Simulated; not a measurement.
Input (B97M-V/def2-TZVPD):

Input:
```yaml
crystal:
  periodic: [false, false, false]
  atoms:
    - {symbol: C, position_ang: [3.21166938, 0.17924526, 0.07799400]}
    - {symbol: C, position_ang: [1.89764241, -0.39947063, 0.45265236]}
    - {symbol: C, position_ang: [0.70502449, 0.29178037, -0.21188316]}
    - {symbol: C, position_ang: [-0.63980834, -0.29134089, 0.21282498]}
    - {symbol: C, position_ang: [-1.81895708, 0.39612821, -0.45962713]}
    - {symbol: O, position_ang: [-3.07980382, -0.10230877, -0.02462939]}
    - {symbol: H, position_ang: [4.12742813, -0.37721142, 0.22225063]}
    - {symbol: H, position_ang: [3.29227621, 1.21391540, -0.22884692]}
    - {symbol: H, position_ang: [1.76273719, -0.34989181, 1.54643783]}
    - {symbol: H, position_ang: [1.88061214, -1.47078925, 0.21902992]}
    - {symbol: H, position_ang: [0.81247329, 0.22236200, -1.29888475]}
    - {symbol: H, position_ang: [0.73207068, 1.35925768, 0.03140783]}
    - {symbol: H, position_ang: [-0.75981111, -0.21127740, 1.29716855]}
    - {symbol: H, position_ang: [-0.66477198, -1.36138880, -0.02754504]}
    - {symbol: H, position_ang: [-1.72645105, 0.31792553, -1.55103922]}
    - {symbol: H, position_ang: [-1.82631194, 1.45890517, -0.21041638]}
    - {symbol: H, position_ang: [-3.12524629, -1.04139109, -0.23429373]}
basis:
  gaussian:
    orbitals: def2-TZVPD
hamiltonian:
  xc: {name: B97M-V}
magnetization: {spin_polarized: true, initial_magnetization: 1}
output: {forces: true}
```

Output:

```
Functional definition: B97M-V
integrals: 0.32 GiB planned
1615 factors; their error is unknown
0.53 GiB of the device are held for the grids
1.97 GiB of device memory are held for the factors and their scratch space
mean field: 3.41 GiB planned
mean field evaluation 1: about -7397.9684 eV, gradient 5.5e1 eV
mean field evaluation 2: about -7380.5787 eV, gradient 8.1e1 eV
mean field evaluation 4: about -7412.0672 eV, gradient 5.9e0 eV
mean field evaluation 8: about -7412.2122 eV, gradient 2.6e-1 eV
mean field evaluation 16: about -7412.1340 eV, gradient 1.3e-3 eV
mean field -7412.13394190 eV, -272.3908982400 hartree, gradient 5.9e-5 eV, S^2 0.755005; 0 other end points of the search recorded, 0 dependent functions left out
the calculation of the forces begins
reference -7412.13403167 eV, -272.3909015391 hartree; 25, 24 occupied and 299, 300 virtual orbitals, 1615 factors
Total energy: -7412.13403167 eV, -272.3909015391 hartree
Atom 0 at     3.211669     0.179245     0.077994 Å, force    -0.133400    -0.055542     0.036110 eV/Å
Atom 1 at     1.897642    -0.399471     0.452652 Å, force     0.009662     0.131365    -0.112189 eV/Å
Atom 2 at     0.705024     0.291780    -0.211883 Å, force    -0.022959    -0.120843     0.106906 eV/Å
Atom 3 at    -0.639808    -0.291341     0.212825 Å, force     0.012736     0.132147    -0.102227 eV/Å
Atom 4 at    -1.818957     0.396128    -0.459627 Å, force     0.061329    -0.149430     0.078696 eV/Å
Atom 5 at    -3.079804    -0.102309    -0.024629 Å, force     0.172147    -0.028884    -0.054124 eV/Å
Atom 6 at     4.127428    -0.377211     0.222251 Å, force    -0.123251     0.078587    -0.020555 eV/Å
Atom 7 at     3.292276     1.213915    -0.228847 Å, force    -0.021192    -0.124651     0.039109 eV/Å
Atom 8 at     1.762737    -0.349892     1.546438 Å, force    -0.010554    -0.017071    -0.095045 eV/Å
Atom 9 at     1.880612    -1.470789     0.219030 Å, force    -0.012633     0.101021     0.033988 eV/Å
Atom 10 at     0.812473     0.222362    -1.298885 Å, force    -0.013112     0.011759     0.093900 eV/Å
Atom 11 at     0.732071     1.359258     0.031408 Å, force     0.000623    -0.089334    -0.027843 eV/Å
Atom 12 at    -0.759811    -0.211277     1.297169 Å, force     0.019059    -0.017852    -0.096617 eV/Å
Atom 13 at    -0.664772    -1.361389    -0.027545 Å, force    -0.000441     0.091704     0.029730 eV/Å
Atom 14 at    -1.726451     0.317926    -1.551039 Å, force     0.001396     0.017998     0.109449 eV/Å
Atom 15 at    -1.826312     1.458905    -0.210416 Å, force    -0.013531    -0.130826    -0.027717 eV/Å
Atom 16 at    -3.125246    -1.041391    -0.234294 Å, force     0.074121     0.169853     0.008427 eV/Å
Dipole moment:     0.225492    -0.196198    -0.089286 e Å
```

It need not be the lowest isomer of its formula.
